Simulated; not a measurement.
Ni, configuration [Ar] 3d5 4s2 4p3 (not the ground configuration). Method: non-relativistic Kohn-Sham, SCAN, spin-polarised, spherical densities, point nucleus; open shells are filled with parallel spins first; meta-GGA in the generalised Kohn-Sham scheme; computed with a radial shooting solver on a logarithmic mesh with Libxc functionals.

Normalised radial functions P(r) = r R(r), r in bohr:

r           3p up
0.003543   0.0030
0.004651   0.0051
0.006154   0.0088
0.008077   0.0147
0.0106     0.0245
0.01392    0.0403
0.01827    0.0654
0.02398    0.1041
0.03147    0.1615
0.04131    0.2426
0.05466    0.3523
0.07174    0.4776
0.09417    0.5975
0.1236     0.6663
0.1622     0.6181
0.213      0.3879
0.2795    -0.0411
0.3669    -0.5858
0.4855    -1.0699
0.6372    -1.2573
0.8364    -1.0946
1.098     -0.7161
1.441     -0.3473
1.891     -0.1193
2.483     -0.0282
3.259     -0.0040
4.312     -0.0003
5.659     0.0000
7.428     0.0000
9.751     0.0000

3p up: eigenvalue -102.26 eV, 1 radial node at r = 0.273 bohr, <r> = 0.749 bohr, 90 % of the charge inside 1.14 bohr.

Empty levels of this run are not shown, since the potential may be unsettled where no density lies.

The calculation behind this took 0.31 s on one thread (processor not recorded).
